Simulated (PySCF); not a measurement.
**Spinor energies of Md⁹⁷⁺ (mendelevium, charge +97)**

Start: [He] 2s2. Calculated with PySCF 2.14 in an uncontracted even-tempered set (16 s from 27 bohr⁻², ratio 2.6; 14 p from 35 bohr⁻², ratio 2.6; 7 d from 36 bohr⁻², ratio 2.8; 4 f from 660 bohr⁻², ratio 2.8): generalised Hartree-Fock with the X2C-1e Hamiltonian and a Gaussian nucleus; spin-orbit coupling (SO) screened by Boettger's factors.

| spinor shell | electrons | ε, screened SO (eV) | weight of nominal j (screened SO) | rms radius, screened SO (bohr) |
| --- | --- | --- | --- | --- |
| 1s1/2 | 2 | -161134.0 | 1.000 | 0.0131 |
| 2s1/2 | 2 | -41081.6 | 1.000 | 0.0516 |

| quantity | screened SO |
| --- | --- |
| E (hartree) | -15084.27508 |
| M_J | 0 |
| ⟨J²⟩ | 0.000 |
| ⟨L²⟩ | 0.000 |
| ⟨S²⟩ | 0.000 |

Breit and QED terms are absent; they matter most for the inner s and p1/2 levels.

Densities and radii are taken from the X2C orbitals without a picture-change correction, which distorts them close to the nucleus.
